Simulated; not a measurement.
O4+, configuration [He] 2s2. Method: non-relativistic Kohn-Sham, PBE, spin-unpolarised, spherical densities, point nucleus; computed with a radial shooting solver on a logarithmic mesh with Libxc functionals.

Unscreened Slater integrals over Kohn-Sham orbitals (hartree). Empty in this configuration: 2p.

integral     value
F0(2s,2s)  0.97003
F0(2s,1s)   1.3582
G0(2s,1s)  0.11955
F0(2s,2p)   1.0088
G1(2s,2p)  0.60267
F0(1s,1s)   4.7367
F0(1s,2p)   1.4660
G1(1s,2p)  0.21351
F0(2p,2p)   1.0673
F2(2p,2p)  0.50584

Run time: the calculation behind this took 0.06 s on one thread (processor not recorded).
